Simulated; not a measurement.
Consider the formal hydrolysis of a C–C bond: `C=CCC1BC1` + H₂O → `OC1BC1` + `C=CC`.

Computed with an electronic-structure code on PBE0-D4/def2-TZVP structures; ΔE is electronic, products minus reactants. CCSD(T)/CBS is the MP2 limit (def2-TZVPP, def2-QZVPP) plus CCSD(T) − MP2 in def2-TZVPP, frozen cores. This one scheme is used for every species. Functionals use def2-TZVPP. B3LYP here is the variant with VWN-RPA as its local correlation; programs differ in this. Each species was taken in one conformer, which may not be the lowest.

Task: Is it downhill or uphill in electronic energy at CCSD(T)/CBS, and by how much? (Best estimate.)

Result: the program gave: Uphill: ΔE = +61.5 kJ/mol.

Task: What do these levels give: r2SCAN-D4, B3LYP-D4, ωB97X-V, B2PLYP, B3LYP, HF/def2-TZVPP, MP2/def2-TZVPP, SCS-MP2/def2-TZVPP, CCSD/def2-TZVPP, CCSD(T)/def2-TZVPP, HF/def2-QZVPP, MP2/CBS(def2)? (An estimate is asked.)

Result: The calculation gave: r2SCAN-D4 48.5, B3LYP-D4 47.6, ωB97X-V 48.8, B2PLYP 47.1, B3LYP 36.3, HF/def2-TZVPP 38.9, MP2/def2-TZVPP 67.6, SCS-MP2/def2-TZVPP 60.0, CCSD/def2-TZVPP 55.9, CCSD(T)/def2-TZVPP 58.1, HF/def2-QZVPP 39.4, MP2/CBS(def2) 71.0 kJ/mol.

Largest T1 diagnostic among the species: 0.011.

The D4 term adds +11.3 kJ/mol with B3LYP and +6.6 kJ/mol with PBE0; it sums over pairs of atoms, weighted by their polarisabilities, and B3LYP, whose exchange is more repulsive, gets the larger term. From PBE to PBE0 (25 % exact exchange), in def2-TZVPP and without D4, ΔE moves by +5.2 kJ/mol.

Wall-clock times of runs on species here (3 to 15 atoms): CCSD(T)/def2-QZVPP single point, 1.4 s on 2 threads; r2SCAN-D4/def2-TZVPP single point (4 runs), 0.45 to 7.5 s each on 2 to 4 threads; PBE0-D4/def2-TZVP relaxation (4 runs), 0.8 to 55 s each on 2 to 4 threads; CCSD(T)/def2-TZVPP single point (4 runs), 0.3 s to 21 min each on 2 to 4 threads. They ran on Arm Neoverse V1 or Arm Neoverse V2 (where recorded). Some hosts were shared, so the times are rough. The program was a development build.
